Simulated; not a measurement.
**Worked example: C3H9NSn + C3H9AlO → C3H8OSn + C3H10AlN**

Gas-phase species: C3H9NSn `C[CH](C)[Sn][NH2]`, singlet; C3H9AlO `C[CH](C)[AlH][OH]`, singlet; C3H8OSn `C[CH](C)[Sn][OH]`, singlet; C3H10AlN `C[CH](C)[AlH][NH2]`, singlet. The partners trade NH2 for OH: Sn–NH2 and Al–OH bonds give way to Sn–OH and Al–NH2.

Shapes, held fixed at every level: PBE0-D4/def2-TZVP. Flexible molecules stand in one conformer, not always the lowest. Programs: an electronic-structure code. The zero-point and thermal change to 298 K, harmonic and unscaled (PBE0-D4/def2-TZVP), is -0.2 kJ/mol.

At CCSD(T)/def2-TZVPP; 1 Eh = 2625.50 kJ/mol:

```
 species  energy (Eh)
 C3H9NSn  -387.853999
 C3H9AlO  -436.699547
 C3H8OSn  -407.721759
C3H10AlN  -416.821588
```

**Question.** Work out ΔH(298 K) of the reaction at this level.

**Answer.** 
1. Products less reactants: (-407.721759) + (-416.821588) − [(-387.853999) + (-436.699547)] = 0.010199 Eh = +26.8 kJ/mol.
2. With the thermal change: +26.8 + (-0.2) = +26.6 kJ/mol.

Other levels give +23.0 (PBE0-D4/def2-TZVPP) to +29.3 kJ/mol (MP2/def2-SVP). No measured value is set beside it here. For atoms past krypton def2 sets carry core potentials with scalar relativity. Outer-core shells of Sn are correlated, in sets that cover them unevenly.

Run times: 28 timed runs behind this (inputs of 13 to 15 atoms) took 1.2 s to 24 min of wall time each (median 7.5 s), on 2 to 8 threads of various AMD EPYC and Arm Neoverse processors (where recorded), plus one NVIDIA H100 GPU for 6 of the runs. Some hosts and some GPUs were shared with other jobs. The program was a development build.
